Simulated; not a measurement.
Values are calculated unless marked as measured or tabulated.
Polarisability of neutral thorium, [Rn] 6d2 7s2, at imaginary frequency. Level of theory: scalar-relativistic Kohn-Sham, LDA (Slater exchange, Perdew-Wang correlation), spin-polarised, spherical densities, finite nucleus; open shells are filled with parallel spins first (spin-orbit coupling, left out, can overturn this in heavy ions); Fermi nuclear charge, rms radius 5.7848 fm (a radial shooting solver on a logarithmic mesh with Libxc functionals). Response by self-consistent Sternheimer equations with the Hartree and adiabatic LDA kernel, the relativistic mass of each level held fixed and spin-orbit coupling left out.

w (hartree)  alpha1(iw) (bohr^3)
0.00266                    142.8
0.0143                     141.5
0.0360                     134.4
0.0697                     116.6
0.118                      89.62
0.186                      61.96
0.280                      40.26
0.413                      25.51
0.605                      15.97
0.892                      9.755
1.35                       5.638
2.12                       2.989
3.59                       1.394
6.94                      0.5078
17.5                      0.1137

Static values: alpha1 = 142.9 bohr^3 (21.17 angstrom^3; uncoupled 197.5). C6 = 2565, triple-dipole C9 = 256300 atomic units. One-pole (London) frequency 4 C6 / (3 alpha1^2) = 0.168 hartree, against 0.129 for minus the highest occupied eigenvalue. Recommended static value: 217 bohr^3 (Schwerdtfeger and Nagle, 2023 table).

Timing: the run behind this took 1.9 s (wall time) on one thread (processor not recorded).
